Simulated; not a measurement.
`CCB(Cl)Br` + `[OH][In]([OH])[Br]` → `C[O][In]([OH])[Br]` + `CB(Cl)Br`  (substitution at a C–C bond)

Calculated with an electronic-structure code (gas phase, PBE0-D4/def2-TZVP geometries, no zero-point term in ΔE). CCSD(T)/CBS is the MP2 limit (def2-TZVPP, def2-QZVPP) plus CCSD(T) − MP2 in def2-TZVPP, frozen cores. Functionals use def2-TZVPP. B3LYP here is the variant with VWN-RPA as its local correlation; programs differ in this. Elements past krypton have def2 core potentials. For Br, In outer-core shells are correlated without core-valence functions, which leaves a few kJ/mol of doubt a bond. Scalar relativity is left out up to krypton. Each species was taken in one conformer, which may not be the lowest.

```
             level  ΔE (kJ/mol)  difference from CCSD(T)/CBS
            PBE-D4         51.4                         -4.6
         r2SCAN-D4         51.5                         -4.5
           PBE0-D4         54.3                         -1.7
          B3LYP-D4         48.1                         -7.9
            B2PLYP         50.6                         -5.4
               PBE         50.2                         -5.8
            r2SCAN         51.2                         -4.8
              PBE0         53.3                         -2.7
             B3LYP         46.2                         -9.8
     HF/def2-TZVPP         44.7                        -11.3
SCS-MP2/def2-TZVPP         55.2                         -0.8
   CCSD/def2-TZVPP         53.9                         -2.1
    MP2/def2-QZVPP         60.9                          4.9
      HF/CBS(def2)         44.2                        -11.8
     MP2/CBS(def2)         61.8                          5.8
    CCSD/CBS(def2)         55.6                         -0.4
       CCSD(T)/CBS         56.0                            0
```

Largest T1 diagnostic among the species: 0.015.

In def2-TZVPP, CCSD(T) changes the Hartree–Fock value by +9.6 kJ/mol (the triples alone add +0.3 kJ/mol) and MP2 changes it by +15.4 kJ/mol. From PBE to PBE0 (25 % exact exchange), in def2-TZVPP and without D4, ΔE moves by +3.1 kJ/mol.

CCSD(T)/CBS has its own doubt, a few kJ/mol and more with outer-core shells, so smaller differences from it don't rank the levels.

Wall-clock times of runs on species here (6 to 10 atoms): PBE-D4/def2-TZVPP single point (4 runs), 2.9 to 4.1 s each on 2 to 4 threads; r2SCAN-D4/def2-TZVPP single point (4 runs), 5.5 to 7.5 s each on 2 to 4 threads; MP2/def2-QZVPP single point (2 runs), 4.2 to 23 s each on 2 to 4 threads, plus one NVIDIA H100 GPU for one of the runs; PBE0-D4/def2-TZVP vibrational analysis (2 runs), 2.9 to 3.1 min each on 2 to 4 threads. The processor was AMD EPYC 7R13 (where recorded). Some hosts and some GPUs were shared, so the times are rough. The program was a development build.
